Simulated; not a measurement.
Coupled-cluster diagnostics for [OsCp(C5H4Cl)]+ (C10H9ClOs⁺).

Geometry of the doublet (PBE-D4/def2-SVP):

Cartesian coordinates in Å:
```
Os 0.011 -0.142 -0.121
C -0.003 1.739 -1.325
C -1.003 1.815 -0.284
C -1.989 0.782 -0.511
C -1.578 0.046 -1.668
C -0.347 0.637 -2.172
H 0.863 2.402 -1.444
H -1.022 2.548 0.533
H -2.885 0.595 0.094
H -2.106 -0.817 -2.096
H 0.218 0.306 -3.054
C 1.147 -1.938 0.587
Cl 1.317 -3.294 -0.441
C 0.019 -1.705 1.460
C 0.234 -0.411 2.055
C 1.456 0.150 1.517
C 2.020 -0.787 0.579
H -0.790 -2.413 1.676
H -0.416 0.058 2.805
H 1.894 1.119 1.787
H 2.961 -0.691 0.024
```

In the def2 sets Os takes a core potential; there is no spin–orbit coupling. Correlated methods freeze 15 core orbitals; core or outer-core shells of Os are correlated, in sets that lack core-valence functions.

Geometry of the charge 1 quartet (PBE-D4/def2-SVP):

```xyz
21

Os    0.309    0.446   -0.494
C    -2.096   -0.113    0.157
C    -1.664   -1.140   -0.711
C    -1.144   -0.535   -1.922
C    -1.336    0.897   -1.816
C    -1.836    1.163   -0.483
H    -2.490   -0.245    1.174
H    -1.665   -2.216   -0.493
H    -0.803   -1.078   -2.812
H    -1.177    1.637   -2.612
H    -2.113    2.147   -0.082
C     1.465    0.989    1.386
Cl    1.417    2.554    2.086
C     2.314    0.589    0.277
C     2.081   -0.826    0.074
C     1.224   -1.298    1.149
C     0.837   -0.200    1.940
H     3.046    1.227   -0.239
H     2.606   -1.463   -0.649
H     0.879   -2.333    1.276
H     0.148   -0.202    2.794
```

(1) Estimate the CCSD(T) correlation energy, the shares of MP2 and (T), T1 and the reference's ⟨S²⟩ for: charge 1, doublet, own geometry in def2-SVP; charge 1, quartet, own geometry in def2-SVP; and the rough time on 2 threads of AMD EPYC 7R13 on a shared host and a share (18 GiB) of an NVIDIA H100 80GB HBM3.

Answers

(1) 
| state | basis | correlation (eV) | MP2 share (%) | (T) share (%) | T1 | ⟨S²⟩ (pure) | wall time |
| --- | --- | --- | --- | --- | --- | --- | --- |
| charge 1, doublet, own geometry | def2-SVP | -53.713 | 95.6 | 4.6 | 0.029 | 0.77 (0.75) | 57 s |
| charge 1, quartet, own geometry | def2-SVP | -53.027 | 94.7 | 4.7 | 0.022 | 3.83 (3.75) | 52 s |
Customary marks for T1 are 0.02 (closed shells), 0.045 (open shells) and about 0.05 (3d metals). T1 exceeds 0.02 in 2 of 2 rows and 0.045 in 0; the higher it lies, the less the single-reference result can be trusted.
